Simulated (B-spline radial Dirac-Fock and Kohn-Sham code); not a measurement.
**f′ and f″ of Ts, 4 keV to 65.71 keV**

The computed values come from a B-spline atomic structure program: the dispersion relation over Dirac-Hartree-Slater subshell photoionisation cross sections, with the Kissel-Pratt high-energy constant (isolated atom, no bound-bound lines or fine structure). The forward scattering factor is f₀ + f′ + i f″.

Edges near this range: L1 45224.4 eV, L2 44375.2 eV, L3 30227.1 eV, M1 12296.9 eV, M2 11818.0 eV, M3 8362.4 eV, M4 7546.0 eV, M5 6990.7 eV, N1 3621.2 eV, N2 3371.8 eV.

| hν (eV) | λ (Å) | f′ (e) | f″ (e) |
| --- | --- | --- | --- |
| 4000 | 3.100 | -17.098 | 24.405 |
| 4436 | 2.795 | -16.779 | 21.259 |
| 4510.9 | 2.749 | -16.781 | 20.786 |
| 4820 | 2.572 | -16.929 | 19.005 |
| 5414.7 | 2.290 | -17.789 | 16.204 |
| 6000 | 2.066 | -19.524 | 14.041 |
| 6403.9 | 1.936 | -21.686 | 12.803 |
| 6930.3 | 1.789 | -30.914 | 11.435 |
| 7163 | 1.731 | -27.236 | 22.563 |
| 8047.8 | 1.541 | -19.136 | 26.128 |
| 8241 | 1.504 | -18.749 | 25.122 |
| 8349 | 1.485 | -20.889 | 24.584 |
| 8609 | 1.440 | -15.494 | 27.522 |
| 8996 | 1.378 | -12.603 | 25.713 |
| 9251.7 | 1.340 | -11.359 | 24.612 |
| 9808 | 1.264 | -9.502 | 22.449 |
| 10760 | 1.152 | -7.809 | 19.354 |
| 12000 | 1.033 | -7.349 | 17.036 |
| 15000 | 0.8266 | -5.214 | 12.688 |
| 17479.3 | 0.7093 | -5.007 | 10.082 |
| 17970 | 0.6900 | -5.021 | 9.669 |
| 22162.9 | 0.5594 | -5.528 | 7.041 |
| 24209.8 | 0.5121 | ? | ? |
| 29510 | 0.4201 | -9.238 | 4.563 |
| 29710 | 0.4173 | -9.753 | 4.517 |
| 30000 | 0.4133 | -11.072 | 4.451 |
| 35150 | 0.3527 | -5.803 | 7.560 |
| 40000 | 0.3100 | -5.545 | 6.097 |
| 44610 | 0.2779 | -8.082 | 7.666 |
| 50000 | 0.2480 | -4.319 | 7.481 |
| 55500 | 0.2234 | -3.389 | 6.451 |
| 65710 | 0.1887 | -2.719 | 5.047 |

Question: What are f′ and f″ at 24209.8 eV?

Answer: f′ = -5.976 and f″ = 6.159 electrons. By the optical theorem f″ corresponds to a photoabsorption cross section 2 rₑ λ f″ = 17800 b.
